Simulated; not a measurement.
Reactions of CH₆BFSSi, SMILES `B[Si](C)(F)S`.

Gas-phase electronic energies from the program, PBE0-D4/def2-TZVP geometries. CBS: MP2 limit from def2 TZ/QZ plus the TZ coupled-cluster correction, frozen cores. This one scheme is used for every species. DFT in def2-TZVPP. B3LYP here is the variant with VWN-RPA as its local correlation; programs differ in this. Each species was taken in one conformer, which may not be the lowest. Close contacts that the SMILES don't draw, and that count in the energies: S···B 2.10 Å in `B[Si](C)(F)S`; H···Al 2.02 Å in `B[NH][Al]([F])[SH]`; S···B 2.08 Å in `B[SiH](F)S`.

```csv
reaction,CCSD(T)/CBS(def2) (kJ/mol)
`B[Si](C)(F)S` + `O=C(S)N[SiH3]` → `C[Si](F)([SiH3])S` + `BNC(=O)S`,-87
`B[Si](C)(F)S` + `[NH2][Al]([F])[SH]` → `B[NH][Al]([F])[SH]` + `C[SiH](F)S`,-141
`B[Si](C)(F)S` + `O[SiH](O)F` → `BO[SiH](O)F` + `C[SiH](F)S`,-148
`B[Si](C)(F)S` + `C[Si](N)(O)Cl` → `CO[Si](C)(N)Cl` + `B[SiH](F)S`,109
`B[Si](C)(F)S` + `CC1[SiH2]S1` → `BC1[SiH2]S1` + `C[Si](C)(F)S`,?
`B[Si](C)(F)S` + `BO[SiH](C)C` → `BO[Si](C)(F)S` + `B[SiH](C)C`,?
`B[Si](C)(F)S` + `C[SiH](O)F` → `B[SiH](O)F` + `C[Si](C)(F)S`,20
```

**Question.** Fill in the missing values. (Estimate.)

**Answer.** Computed: `B[Si](C)(F)S` + `CC1[SiH2]S1` → `BC1[SiH2]S1` + `C[Si](C)(F)S`: -102.4 kJ/mol; `B[Si](C)(F)S` + `BO[SiH](C)C` → `BO[Si](C)(F)S` + `B[SiH](C)C`: +3.7 kJ/mol.

Largest T1 diagnostic: 0.016, for `BNC(=O)S`.

Wall times of runs on species here (7 to 14 atoms): PBE0-D4/def2-TZVPP single point (20 runs), 1.6 to 4.4 s each on 2 to 4 threads, plus one NVIDIA H100 GPU for 2 of the runs; PBE0-D4/def2-TZVP vibrational analysis (13 runs), 54 s to 3.2 min each on 2 to 4 threads. They ran on various AMD EPYC, Arm Neoverse and Intel Xeon processors (where recorded). Some hosts and some GPUs were shared with other jobs. The program was a development build.
